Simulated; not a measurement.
All-electron atom: Rn4+ in [Hg] 6p2.

All-electron calculation, Dirac Kohn-Sham, LDA (Slater exchange, Perdew-Wang correlation), spin-unpolarised, spherical densities, finite nucleus; open shells fill j = l - 1/2 first; Fermi nuclear charge, rms radius 5.6915 fm. Program: a radial shooting solver on a logarithmic mesh with Libxc functionals.

Energy parts (hartree):
part                       energy
total                 -23596.1533
kinetic                27943.7468
electron-nucleus      -59992.0430
Hartree                 8862.6211
exchange-correlation    -410.4782

Orbitals (lengths in bohr, moments of r in powers of bohr; r(90%) holds 90 % of the orbital's charge):
orbital  occ.  eigenvalue (hartree)      <r>  r(90%)
1s1/2       2             -3613.332  0.01506  0.0277
2s1/2       2             -658.7499  0.06257  0.0985
2p1/2       2             -634.4231  0.05104  0.0858
2p3/2       4             -533.4511  0.06046  0.0982
3s1/2       2             -162.7116   0.1627   0.240
3p1/2       2             -151.5592   0.1533   0.231
3p3/2       4             -128.7269   0.1704   0.255
3d3/2       4             -110.4099   0.1475   0.229
3d5/2       6             -105.6250   0.1527   0.236
4s1/2       2             -39.94805   0.3568   0.512
4p1/2       2             -35.01715   0.3564   0.517
4p3/2       4             -29.26790   0.3918   0.567
4d3/2       4             -21.23322   0.3925   0.584
4d5/2       6             -20.16161   0.4036   0.599
4f5/2       6              -9.66125   0.4043   0.635
4f7/2       8              -9.40218   0.4101   0.643
5s1/2       2              -8.94330   0.7687    1.09
5p1/2       2              -7.14642   0.8099    1.16
5p3/2       4              -5.93188   0.8941    1.28
5d3/2       4              -3.34344    1.049    1.55
5d5/2       6              -3.17753    1.082    1.60
6s1/2       2              -2.25704    1.749    2.48
6p1/2       2              -1.77679    1.956    2.79
6p3/2       0              -1.58211    2.146    3.05

The highest occupied level is 6p1/2 at -48.349 eV. Summed over all electrons, <r^2> = 41.21 bohr^2, which gives a Langevin (diamagnetic) susceptibility term of -32.6 x 10^-6 cm^3/mol. The electron density at the nucleus is 3.744e+06 e/bohr^3. The density falls to 0.001 e/bohr^3 at r = 3.44 bohr. For comparison, the ionisation energy in NIST's Atomic Spectra Database is 53 eV (theoretical). In exact Kohn-Sham theory the highest level is minus the ionisation energy, but local and semilocal functionals leave it too shallow, through self-interaction and a potential that decays too fast; potentials with the right tail come closer.

Beside tabulated values, note that spin-unpolarised runs miss the spin-polarisation part of the exchange energy of open shells.

The run behind this took 0.22 s of wall time on one thread (processor not recorded).
